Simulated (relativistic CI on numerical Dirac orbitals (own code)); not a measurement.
# Electric-dipole lines of Fm⁺

Calculated at this level of theory: Dirac-Coulomb-Breit CI, KLI orbitals optimised for each configuration, model QED, valence Slater integrals scaled by 0.85, P86 correlation estimate, and configurations built on the next ion tied to the tabulated ionisation energy (semi-empirical) (own radial code, finite nucleus).

Configuration list (outside the closed core [Rn]): 5f¹²7s, 5f¹²6d, 5f¹²7p, 5f¹²7d, 5f¹²8s, 5f¹²6f, 5f¹²7f, 5f¹³, 5f¹¹7s², 5f¹¹7s6d, 5f¹¹6d², 5f¹¹6d7p, 5f¹¹7s7p, 5f¹²8p, 5f¹²9s, 5f¹⁰7s²6d, 5f¹²8d, 5f¹²9p, 5f¹¹7p², 5f¹²5g, 5f¹²9d, 5f¹¹7s8p, 5f¹¹7s8s, 5f¹¹7s9s. Levels of other configurations are missing.

```tsv
λ vac (Å)	Lower	Upper	A (s⁻¹)	gf	Branching (%)
2628.1	5f¹²7s ⁴H13/2 [1]	5f¹²7p ⁴H°13/2 [170]	1.03e+08	1.49e+00	63.7
2666.8	5f¹²7s ⁴F9/2 [3]	5f¹²7p ⁴I°11/2 [233]	3.04e+07	3.89e-01	26.0
2682.1	5f¹²7s ²H11/2 [2]	5f¹²7p ⁴H°13/2 [170]	5.41e+07	8.17e-01	33.5
2720.1	5f¹²7s ⁴F9/2 [3]	5f¹²7p ⁴G°11/2 [211]	1.60e+08	2.13e+00	90.3
2721.7	5f¹²7s ⁴H13/2 [1]	5f¹²7p ⁴I°15/2 [153]	2.15e+08	3.83e+00	97.2
2735.1	5f¹²7s ⁴F9/2 [3]	5f¹²7p ²G°9/2 [206]	4.20e+07	4.71e-01	31.9
2754.3	5f¹²7s ²F7/2 [4]	5f¹²7p ²F°5/2 [212]	8.20e+07	5.60e-01	80.2
2771.7	5f¹²7s ²F7/2 [4]	5f¹²7p ²G°9/2 [206]	7.09e+07	8.16e-01	53.7
2781.9	5f¹²7s ⁴F9/2 [3]	5f¹²7p ²F°7/2 [195]	3.61e+07	3.35e-01	33.8
2795.7	5f¹²7s ⁴H13/2 [1]	5f¹²7p ⁴H°13/2 [147]	2.78e+07	4.56e-01	45.7
2806.3	5f¹²7s ⁴H13/2 [1]	5f¹²7p ²H°11/2 [143]	3.34e+07	4.73e-01	29.2
2819.8	5f¹²7s ²F7/2 [4]	5f¹²7p ²F°7/2 [195]	6.79e+07	6.47e-01	63.6
2856.8	5f¹²7s ²H11/2 [2]	5f¹²7p ⁴H°13/2 [147]	3.12e+07	5.34e-01	51.2
2862.0	5f¹²7s ²H11/2 [2]	5f¹²7p ²G°9/2 [144]	1.24e+08	1.53e+00	94.0
2868.0	5f¹²7s ²H11/2 [2]	5f¹²7p ²H°11/2 [143]	7.20e+07	1.07e+00	62.9
2869.6	5f¹²7s ²F7/2 [4]	5f¹²7p ²F°5/2 [185]	5.81e+07	4.30e-01	76.3
3504.5	5f¹²7s ⁴H13/2 [1]	5f¹²7p ²I°13/2 [64]	3.36e+07	8.66e-01	33.4
3581.2	5f¹²7s ²D5/2 [7]	5f¹²7p ²F°5/2 [234]	2.50e+07	2.88e-01	44.1
3601.1	5f¹²7s ²H11/2 [2]	5f¹²7p ²I°13/2 [64]	6.68e+07	1.82e+00	66.4
3639.8	5f¹²7s ⁴H11/2 [8]	5f¹²7p ⁴I°11/2 [233]	2.67e+07	6.37e-01	22.8
3642.6	5f¹²7s ⁴H9/2 [9]	5f¹²7p ⁴I°11/2 [233]	5.83e+07	1.39e+00	49.8
3650.6	5f¹²7s ⁴H13/2 [1]	5f¹²7p ⁴G°11/2 [52]	6.78e+07	1.63e+00	83.4
3707.8	5f¹²7s ⁴H11/2 [8]	5f¹²7p ⁴G°9/2 [215]	6.46e+07	1.33e+00	79.6
3710.7	5f¹²7s ⁴H9/2 [9]	5f¹²7p ⁴G°9/2 [215]	1.34e+07	2.77e-01	16.6
3734.1	5f¹²7s ⁴F9/2 [3]	5f¹²7p ²G°9/2 [81]	2.59e+07	5.42e-01	42.5
3755.7	5f¹²7s ²H11/2 [2]	5f¹²7p ⁴G°11/2 [52]	1.24e+07	3.15e-01	15.3
3772.2	5f¹²7s ⁴F9/2 [3]	5f¹²7p ²F°7/2 [79]	2.86e+07	4.89e-01	72.4
3780.3	5f¹²7s ²D5/2 [7]	5f¹²7p ²D°3/2 [197]	3.34e+07	2.87e-01	68.6
3802.6	5f¹²7s ²F7/2 [4]	5f¹²7p ²G°9/2 [81]	3.31e+07	7.17e-01	54.2
3842.1	5f¹²7s ²F7/2 [4]	5f¹²7p ²F°7/2 [79]	1.05e+07	1.87e-01	26.7
```

Terms are leading LS components. Brackets give the number of a level in order of energy, since labels repeat. The list gives strong lines, with weight on those to low levels, without configurations that were not tied to measured data, without lines whose two gauges differ by over a factor of 2.5, among the lowest 300 of 8641 levels, so that lines to higher ones, which can be the strongest, are missing, and without lines across small gaps between configurations, and without 1 line that miss the measured interval by over 3.5 %, start from a term whose rates miss tabulated ones by over 60 %, have gauges far apart or, lacking measured levels, span too small a gap for the errors found; lines with a level outside our table were not tested and can miss by more. Levels whose partners in the same complex of configurations lie outside the list can be far off, and so can their lines. Rates are taken at the computed energies, electric ones in the length gauge.

Configurations that consist of the next ion and one excited electron were tied to the tabulated ionisation energy; Rydberg ones are usually within 1,000 to 3,000 cm⁻¹ and the lowest ones within about 6,000 (9,000 in d shells), while levels on excited terms of the next ion carry the error of that term, and the other configurations can be misplaced by 10,000 cm⁻¹ or more. Rates follow the energies as ν³ (E1, M1) or ν⁵ (E2), so rates, branching and lifetimes can be off by large factors. The fine structure of a lone outer electron comes out too small, for d and f at times inverted, and misplaced configurations move strength between like terms.

LS names give the leading component of a level, which can be under half, so a name can repeat, a term be missing and a line seem to break the LS rules.

Run time: the run behind this took 28 s (wall time) on one thread (processor not recorded).
